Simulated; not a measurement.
The gradient vanishes at this geometry of In2H2, here in pieces HIn + HIn (point group C2v).

```xyz
4

In    -0.8555     0.0000    -1.8109
In    -0.8555     0.0000     1.8109
H      0.8555     0.0000    -2.5527
H      0.8555     0.0000     2.5527
```
Charge 0, spin multiplicity 1.

Problem. Is this stationary point a minimum or a saddle point for PBE/def2-TZVP with def2 ECPs, restricted as run? Give the evidence from the Hessian.

Solution. Saddle of order 2, 224i, 220i cm⁻¹. Modes (cm⁻¹): 224i, 220i, 39, 209, 1384, 1413. The lowest imaginary mode moves mainly H4, H3. Stepping along it and relaxing lowers the energy by 10.6 kcal/mol: the atoms rearrange to a network that is a trans-bent chain H–In–In–H, SMILES [InH][InH], and the point group is then C2h (minimum). Another start of this set ends 18.4 kcal/mol lower than the final point (planar, 5 bonds (2 H with 2 neighbours, 2 In with 3 neighbours); D2h). Spin–orbit coupling is left out, which matters for heavy atoms.
